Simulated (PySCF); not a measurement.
Compound: Pt(CS)3(CO), C₄OPtS₃ (singlet state).
Bonds: Pt1–C2, Pt1–C4, Pt1–C6, Pt1–C8, C2–S3, C4–S5, C6–S7, C8–O9.

Method used: PySCF, PBE0-D3(BJ)/def2-SVP geometry optimisation, gas phase, def2 core potentials past Kr.

Question: List the bond lengths and angles at this level.

Answer: 
```
                  bond  length (pm)
Pt1–C2, Pt1–C4, Pt1–C6        193.4
                Pt1–C8        200.1
   C2–S3, C4–S5, C6–S7        154.4
                 C8–O9        113.8
```

Bonds in one row agree within 1 pm and their mean is given. A selection of angles:
```
    angle  degrees
C2–Pt1–C4    110.5
C2–Pt1–C6    111.3
C2–Pt1–C8    108.8
C4–Pt1–C8    108.2
Pt1–C2–S3    177.1
Pt1–C8–O9    178.7
```

Pt1 (platinum bonded to 4 C) is tetrahedral (angles from 107.9° to 111.3°). The C–Pt distances run from 1.933 Å (Pt1–C4) to 2.001 Å (Pt1–C8), a spread of 0.068 Å. All 3 C–S bonds measure 1.544 to 1.545 Å.

Not checked by PBE0-D3(BJ)/def2-SVP frequencies.

On Arm Neoverse N1, one thread, on a shared host, this took 6.0 min and 0.62 GiB of memory at its peak. These figures are those of the optimisation.
